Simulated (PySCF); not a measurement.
**C3H9FGe**

C3H9FGe is a small molecule, neutral, singlet. The structure, one conformer, was relaxed in the gas phase by PBE0-D3(BJ)/def2-SVP. No frequency run checks that it is a minimum.

SMILES: [CH3][Ge]([CH3])([CH3])[F]

```xyz
14

Ge   -0.150    0.150   -0.326
C    -0.507    1.463    1.057
C    -1.088   -1.525   -0.045
F    -0.816    0.824   -1.808
C     1.744   -0.093   -0.672
H    -0.058    2.431    0.790
H    -0.080    1.133    2.017
H    -1.590    1.602    1.187
H    -2.168   -1.347    0.056
H    -0.921   -2.203   -0.894
H    -0.728   -2.018    0.871
H     2.227    0.874   -0.872
H     2.237   -0.557    0.197
H     1.890   -0.745   -1.545
```
Atoms count from 1 in this order.

Shieldings: GIAO PBE0/pcSseg-1. Shifts are against computed references at the same level: C TMS (σ 184.4 ppm), H TMS (σ 31.27 ppm). Core levels by delta-SCF with SCAN, pcX-2 on the ionised atom and pcseg-1 elsewhere, spin-free X2C; from the vacuum level, for chosen atoms.

(1) Give the shieldings and core levels atom by atom.

(2) By CAM-B3LYP/def2-SVPD (TDDFT singlets, Tamm-Dancoff triplets, ionisation by delta-SCF), where does absorption start, and what does vertical ionisation take?

## Answers

(1) 
```
      atoms   bonded to  σ (ppm)  δ (ppm)  core level (eV)
        Ge1   3 C + 1 F   1169.7        -                -
   C2 C3 C5  1 Ge + 3 H    183.4      1.0        1s 290.31
         F4        1 Ge    389.5        -        1s 690.46
   H6 H7 H8         1 C    30.88     0.39                -
 H9 H10 H11         1 C    30.88     0.39                -
H12 H13 H14         1 C    30.88     0.39                -
```

Values are those of this one static structure, with the three H of a rotating XH3 group averaged; atoms that internal rotation interchanges would show their mean in an NMR spectrum.

(2) The lowest singlet lies at 7.96 eV (f 0.113), the strongest of the first 6 at 7.97 eV (f 0.114), the lowest triplet at 7.71 eV; vertical ionisation takes 10.72 eV.

Shieldings and excitations lack spin-orbit coupling, which matters at and next to atoms heavier than Zn.

Cost: 3 timed runs behind this (inputs of 14 atoms) needed 16 to 57 s of wall time each, on one thread of Arm Neoverse V1. For example: PBE0/pcSseg-1 NMR shielding, 16 s; TDDFT CAM-B3LYP/def2-SVPD, 57 s. The times give a sense of scale, and aren't a controlled comparison. The hosts were shared with other jobs.
